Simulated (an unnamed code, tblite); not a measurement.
Adding an electron: the cluster Al4N4⁺ (the lowest doublet isomer of a short search). Total charge 1; doublet. Geometry: PBE-D4/def2-SVP. The unnamed code, gas phase; energy differences of separate SCF runs; the reduced species is a singlet (the triplet lies 0.97 eV higher at PBE0-D4/def2-TZVP).

```xyz
8

Al    2.3069   -0.3822   -1.2748
Al   -1.4492   -0.0078   -2.0883
Al    2.0024    0.8106    1.5522
Al   -1.6841   -0.2983    1.8832
N     0.4113    0.0740   -1.1586
N    -0.2565   -0.0270   -0.0157
N     0.2610   -0.0045    1.2070
N    -1.5918   -0.1647   -0.1049
```

The xTB rows come from tblite. Another isomer (doublet) lies 0.49 eV lower at r2SCAN-D4/def2-TZVP; other spin states weren't run for this one.

(1) Estimate orbital energies and vertical electron affinities at: GFN1-xTB; GFN2-xTB; LDA (SPW92)/def2-TZVP; PBE-D4/def2-TZVP; PBE0-D4/def2-TZVP.

Answers

(1) 
| level | −HOMO (eV) | −LUMO (eV) | vertical EA (eV) | HOMO–LUMO gap (eV) |
| --- | --- | --- | --- | --- |
| GFN1-xTB | – | – | 11.07 | – |
| GFN2-xTB | – | – | 10.00 | – |
| LDA (SPW92)/def2-TZVP | 9.03 | 8.65 | 6.50 | 0.38 |
| PBE-D4/def2-TZVP | 8.85 | 8.45 | 6.38 | 0.41 |
| PBE0-D4/def2-TZVP | 9.32 | 7.98 | 6.56 | 1.34 |

  HOMO and LUMO are the levels of the spin that leaves or enters (xTB has no such levels and no spin-polarisation term). Other spin states of the ions may lie lower, which would lower the ionisation energy or raise the affinity. Raw xTB energy differences between charge states are shifted by several eV; the methods need an empirical correction for them.

Cost (inputs of 8 atoms): wall time on Intel Xeon 6975P-C. For example: PBE-D4/def2-TZVP single point in the unnamed code (2 runs), 2.5 to 4.6 s each on 4 threads; PBE0-D4/def2-TZVP single point in the unnamed code (2 runs), 4.8 to 13 s each on 4 threads. Each time covers all that its run computed. The hosts were shared, and the unnamed code was a development build.
